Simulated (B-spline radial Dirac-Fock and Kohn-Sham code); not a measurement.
**Ionisation of each subshell: Es³⁺**

System: Es³⁺, configuration [Rn] 5f9 7s1 (not the ground configuration); nuclear rms radius 5.8505 fm (A = 252).

Level of theory: Dirac-Fock energy differences between relaxed states, corrected for Breit and QED terms; a radial atomic solver. No correlation. Energies are counted from the vacuum level. Subshells whose hole state is unreliable or did not converge are left out.

All terms are in eV, carry their sign (relaxation lowers the binding energy) and add up to the binding energy; ⟨r⟩ is the mean radius of the orbital in the initial state.

```csv
subshell,−ε (Koopmans),relaxation,Breit,QED,binding energy,⟨r⟩ (bohr)
K,139506.7,-112.47,-622.29,-333.70,138438.3,0.012
L1,27044.5,-67.45,-80.38,-58.02,26838.7,0.050
L2,26124.6,-73.88,-133.27,-6.78,25910.7,0.040
L3,20570.2,-66.15,-66.62,-8.07,20429.3,0.052
M1,7104.8,-38.91,-16.42,-13.59,7035.8,0.131
M2,6684.1,-40.73,-27.57,-2.01,6613.8,0.123
M3,5368.1,-36.45,-12.86,-2.24,5316.5,0.143
M4,4717.6,-40.48,-11.83,0.89,4666.2,0.123
M5,4464.5,-39.13,-7.84,0.28,4417.9,0.129
N1,1962.4,-18.99,-3.94,-3.70,1935.8,0.284
N2,1767.0,-19.25,-6.74,-0.46,1740.6,0.281
N3,1407.2,-16.99,-2.67,-0.54,1387.0,0.318
N4,1099.5,-17.45,-2.10,0.27,1080.2,0.312
N5,1034.8,-16.81,-1.11,0.12,1017.0,0.323
N6,629.1,-18.03,-0.17,0.27,611.2,0.307
N7,611.5,-17.67,0.27,0.20,594.3,0.312
O1,495.5,-8.09,-0.93,-0.96,485.5,0.582
O2,413.1,-7.74,-1.55,-0.09,403.8,0.601
O3,321.4,-6.46,-0.50,-0.11,314.4,0.677
O4,198.1,-5.65,-0.28,0.09,192.3,0.743
O5,184.0,-5.29,-0.07,0.05,178.7,0.770
"O6,7",48.88,-3.14,0.13,0.05,45.92,1.057
P2,76.97,-1.46,-0.27,-0.01,75.24,1.381
P3,59.86,-0.96,-0.06,-0.01,58.84,1.604
Q1,28.73,-0.08,-0.03,-0.03,28.60,2.981
```

For the deepest level, K (1s), the Breit terms make up -0.450 % of the binding energy, QED -0.241 % and orbital relaxation -0.081 %.

Spin-orbit splittings: 2p 5481.3 eV, 3p 1297.3 eV, 3d 248.3 eV, 4p 353.5 eV, 4d 63.13 eV, 4f 16.86 eV, 5p 89.38 eV, 5d 13.52 eV.

Values without a named source are computed, but for edge energies of neutral atoms, which are taken from tables.
